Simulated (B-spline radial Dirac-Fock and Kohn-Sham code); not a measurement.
Ionisation of each subshell: Cm³⁸⁺

System: curium as Cm³⁸⁺ in the configuration [Kr] 4d10 4f12; nuclear rms radius 5.8153 fm (A = 247).

Level of theory: Dirac-Fock (average of configuration) total-energy differences with a finite nucleus, the Breit interaction including its frequency dependence, and self-energy and vacuum-polarisation corrections; an atomic code on a B-spline grid. Correlation and solid-state effects are left out. Energies are counted from the vacuum level.

All terms are in eV, carry their sign (relaxation lowers the binding energy) and add up to the binding energy; ⟨r⟩ is the mean radius of the orbital in the initial state.

| subshell | −ε (Koopmans) | relaxation | Gaunt | retardation | QED | binding energy | ⟨r⟩ (bohr) |
| --- | --- | --- | --- | --- | --- | --- | --- |
| 1s | 130562.3 | -87.33 | -616.32 | 59.69 | -298.61 | 129619.7 | 0.013 |
| 2s | 26064.9 | -44.87 | -77.34 | 6.14 | -50.93 | 25897.9 | 0.053 |
| 2p1/2 | 25196.6 | -50.80 | -129.69 | 11.97 | -5.16 | 25022.9 | 0.043 |
| 2p3/2 | 20447.6 | -44.09 | -80.54 | 19.62 | -6.98 | 20335.6 | 0.053 |
| 3s | 7721.0 | -19.08 | -16.37 | 1.38 | -12.08 | 7674.8 | 0.138 |
| 3p1/2 | 7326.7 | -20.61 | -26.87 | 2.07 | -1.65 | 7279.6 | 0.129 |
| 3p3/2 | 6203.7 | -17.32 | -16.41 | 4.16 | -1.98 | 6172.1 | 0.148 |
| 3d3/2 | 5591.9 | -20.70 | -12.48 | 1.31 | 0.72 | 5560.7 | 0.127 |
| 3d5/2 | 5370.8 | -19.61 | -9.05 | 1.42 | 0.18 | 5343.8 | 0.133 |
| 4s | 2958.3 | -4.05 | -4.62 | 0.44 | -3.43 | 2946.7 | 0.294 |
| 4p1/2 | 2776.8 | -4.27 | -7.30 | 0.59 | -0.45 | 2765.3 | 0.291 |
| 4p3/2 | 2460.8 | -3.17 | -4.30 | 1.17 | -0.56 | 2454.0 | 0.324 |
| 4d3/2 | 2173.3 | -3.54 | -2.92 | 0.32 | 0.17 | 2167.3 | 0.316 |
| 4d5/2 | 2114.2 | -3.20 | -2.03 | 0.36 | 0.03 | 2109.4 | 0.326 |
| 4f | 1736.6 | -3.91 | -0.62 | 0.06 | 0.13 | 1732.3 | 0.309 |

For the deepest level, K (1s), the Breit terms make up -0.429 % of the binding energy, QED -0.230 % and orbital relaxation -0.067 %.

Spin-orbit splittings: 2p 4687.3 eV, 3p 1107.5 eV, 3d 217.0 eV, 4p 311.4 eV, 4d 57.96 eV.

Going to the tabulated ground configuration of the next ion removes an electron from N6,7 (4f), computed at 1732.3 eV. NIST lists 1650 ± 80 eV as the ionisation energy of this species (theoretical), -82.27 eV from the computed value. Where a p, d or f shell is open in either ion the computed value averages over both j values and all terms, while the table refers to the lowest levels; that difference holds spin-orbit splitting (largest in heavy or highly charged ions), term energies where several electrons share open shells, and correlation, and it can reach 10 % or more.
